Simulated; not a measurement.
Results of a calculation; reference values are marked as such.
Problem. Species: Pu5+. Configuration: [Rn] 5f3. Level of theory: Dirac Kohn-Sham, LDA (Slater exchange, Perdew-Wang correlation), spin-unpolarised, spherical densities, finite nucleus; open shells fill j = l - 1/2 first; Fermi nuclear charge, rms radius 5.8948 fm (a radial shooting solver on a logarithmic mesh with Libxc functionals). Some entries of the table are withheld. Estimate them.

| orbital | occ. | eigenvalue (eV) | <r^2> (bohr^2) | <r> (bohr) |
|---|---|---|---|---|
| 1s1/2 | 2 | -121841.6 | 0.0002469 | 0.01324 |
| 2s1/2 | 2 | -22995.11 | 0.003622 | 0.05473 |
| 2p1/2 | 2 | -22225.38 | (1) | 0.04414 |
| 2p3/2 | 4 | -17969.18 | (2) | 0.05465 |
| 3s1/2 | 2 | -5890.674 | 0.02344 | 0.1426 |
| 3p1/2 | 2 | -5533.079 | 0.02098 | 0.1337 |
| 3p3/2 | 4 | -4547.054 | 0.02707 | 0.1526 |
| 3d3/2 | 4 | -3972.281 | 0.02025 | 0.1314 |
| 3d5/2 | 6 | -3774.417 | 0.02187 | 0.1369 |
| 4s1/2 | 2 | -1563.795 | 0.1082 | 0.3094 |
| 4p1/2 | 2 | -1400.379 | 0.1075 | 0.3070 |
| 4p3/2 | 4 | -1140.163 | 0.1346 | 0.3442 |
| 4d3/2 | 4 | -877.7409 | 0.1331 | 0.3399 |
| 4d5/2 | 6 | -830.1744 | 0.1417 | 0.3509 |
| 4f5/2 | 6 | -484.6460 | 0.1334 | 0.3378 |
| 4f7/2 | 8 | -472.0090 | 0.1375 | 0.3432 |
| 5s1/2 | 2 | -397.3241 | 0.4566 | 0.6390 |
| 5p1/2 | 2 | (3) | 0.4923 | 0.6621 |
| 5p3/2 | 4 | (4) | 0.6157 | 0.7407 |
| 5d3/2 | 4 | -172.2365 | 0.7633 | 0.8203 |
| 5d5/2 | 6 | -162.5886 | 0.8139 | 0.8472 |
| 6s1/2 | 2 | -104.5447 | 2.058 | 1.360 |
| 6p1/2 | 2 | -84.1927 | 2.457 | 1.484 |
| 6p3/2 | 4 | -71.8107 | 3.097 | 1.668 |
| 5f5/2 | 3 | (5) | (6) | 1.168 |
| 5f7/2 | 0 | (7) | (8) | 1.190 |

Solution. 
(1) 2p1/2 <r^2> (bohr^2): 0.002479
(2) 2p3/2 <r^2> (bohr^2): 0.003641
(3) 5p1/2 eigenvalue (eV): -332.3336
(4) 5p3/2 eigenvalue (eV): -268.3527
(5) 5f5/2 eigenvalue (eV): -59.6874
(6) 5f5/2 <r^2> (bohr^2): 1.606
(7) 5f7/2 eigenvalue (eV): -58.3446
(8) 5f7/2 <r^2> (bohr^2): 1.666

Run time: the calculation behind this took 0.24 s of wall time on one thread (processor not recorded).
